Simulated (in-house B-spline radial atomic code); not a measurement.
Ionising No VII (No6+) with different functionals

Computed with a B-spline radial code for spherical atoms: scalar-relativistic (spin-free X2C) Hamiltonian, Fermi nucleus of rms radius 5.89892 fm, spin-polarised at highest spin, spherical fractional occupations for the functionals, the average over the highest-spin determinants for Hartree-Fock. The ionisation energy is the difference of two self-consistent energies, [Rn] 5f10 → [Rn] 5f9, without Breit or QED terms; ε is the level of the shell that loses the electron (its least bound occupied spin orbital). There is no spin-orbit coupling in this Hamiltonian.

Hybrids are left out here: with spherical fractional occupations of an open shell their exact exchange keeps a self-interaction that integer-occupation calculations don't have.

```tsv
method	rung	ΔSCF (eV)	-ε(5f) (eV)
Hartree-Fock	Hartree-Fock	96.93	99.74
LDA VWN5	LDA	100.75	90.72
LDA PW92	LDA	100.74	90.71
LDA exchange-only	LDA	98.52	88.55
PBE	GGA	100.36	90.35
PBEsol	GGA	100.43	90.42
BLYP	GGA	100.07	90.07
RPBE	GGA	100.30	90.30
PW91	GGA	100.46	90.45
BP86	GGA	100.49	90.48
AM05	GGA	100.51	90.49
OLYP	GGA	100.94	90.91
TPSS	meta-GGA	100.13	90.15
SCAN	meta-GGA	100.11	90.18
r2SCAN	meta-GGA	99.91	90.00
M06-L	meta-GGA	99.85	89.92
revTPSS	meta-GGA	100.19	90.20
```

Question: How do they compare with the NIST value?

Answer: NIST lists 97 eV ± 2 (tabulated theory, ground level to ground level). Errors run from -0.07 to +3.94 eV; all lie within about twice that uncertainty, so the table can't rank the methods. Hartree-Fock also lacks correlation.

Timing: 17 timed runs behind this took 0.39 to 4.5 s of wall time each (median 0.46 s), on one thread (processor not recorded).
